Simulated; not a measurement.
Values are calculated unless marked as measured or tabulated.
Species: Np9+. Configuration: [Hg] 5f1 6p3. Code: a radial shooting solver on a logarithmic mesh with Libxc functionals. Model: scalar-relativistic Kohn-Sham, BLYP, spin-polarised, spherical densities, finite nucleus; open shells are filled with parallel spins first (spin-orbit coupling, left out, can overturn this in heavy ions); Fermi nuclear charge, rms radius 5.7436 fm.

Radial electron density D(r) = 4 pi r^2 rho(r):

```
   r/bohr * D(r) (the largest magnitude, 183, reaches the edge; | marks zero)
0.0009576 |      *
 0.001106 |       *
 0.001277 |         *
 0.001475 |          *
 0.001703 |            *
 0.001967 |               *
 0.002272 |                 *
 0.002624 |                    *
  0.00303 |                       *
   0.0035 |                           *
 0.004042 |                              *
 0.004668 |                                 *
  0.00539 |                                   *
 0.006225 |                                      *
  0.00719 |                                       *
 0.008303 |                                       *
 0.009589 |                                       *
  0.01107 |                                      *
  0.01279 |                                    *
  0.01477 |                                   *
  0.01706 |                                  *
   0.0197 |                                   *
  0.02275 |                                      *
  0.02628 |                                          *
  0.03035 |                                               *
  0.03505 |                                                    *
  0.04047 |                                                      *
  0.04674 |                                                     *
  0.05441 |                                                 *
  0.06284 |                                             *
  0.07258 |                                           *
  0.08382 |                                            *
   0.0968 |                                                *
   0.1118 |                                                    *
   0.1291 |                                                   *
   0.1491 |                                            *
   0.1722 |                                    *
   0.1989 |                                *
   0.2297 |                                 *
   0.2652 |                                     *
   0.3063 |                                     *
   0.3538 |                               *
   0.4086 |                       *
   0.4718 |                *
   0.5449 |            *
   0.6293 |           *
   0.7268 |          *
   0.8394 |        *
   0.9694 |     *
    1.119 |   *
    1.293 |  *
    1.493 | *
    1.724 |*
    1.991 |*
      2.3 *
    2.656 *
    3.068 *
    3.543 *
    4.091 *
```

D(r) has 4 maxima, at r = 0.00837, 0.0418, 0.116, 0.287 bohr, and minima at 0.0169, 0.0737, 0.205 bohr, inside which lie 1.83, 10.85, 30.11 electrons.

Time and hardware: the calculation behind this took 0.34 s (wall time) on one thread (processor not recorded).
